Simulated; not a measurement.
## C2H3BZn: where a starting geometry ends

The starting geometry of this gas-phase singlet was optimised with GFN2-xTB.

```xyz
7

C    -0.3372    1.2347   -2.4394
C    -1.1069    1.3367   -1.3530
B    -1.6130    0.4053   -2.4449
Zn   -3.1145    1.4296   -3.6057
H     0.6226    1.5853   -2.7687
H    -1.0635    1.8091   -0.3899
H    -1.9450   -0.7103   -2.5764
```

Q: Predict what becomes of its bonds when it is optimised with B3LYP-D3(BJ)/def2-SVP.

A: It falls apart into C2H3B + Zn. Contacts that open: B3–Zn4 (2.16 → 3.24 Å).

The energy falls by 0.48 eV over 10 steps:

| step | E − E(last) (eV) |
| --- | --- |
| 1 | 0.483 |
| 2 | 0.304 |
| 3 | 0.131 |
| 4 | 0.051 |
| 5 | 0.013 |
| 6 | 0.008 |
| 7 | 0.002 |
| 8 | 0.000 |
| 9 | 0.000 |
| 10 | 0.000 |

Final geometry (Å):

```
atom    x (Å)    y (Å)    z (Å)
   C  -0.2158   1.1707  -2.3583
   C  -0.9959   1.2740  -1.2577
   B  -1.3355   0.2120  -2.2303
  Zn  -3.6417   1.6387  -3.9991
   H   0.6566   1.6566  -2.7998
   H  -1.0750   1.8859  -0.3568
   H  -1.9502  -0.7476  -2.5760
```

The end wasn't checked by frequencies. Run with an electronic-structure code, 27 s on 2 threads of Arm Neoverse N1 (shared host).
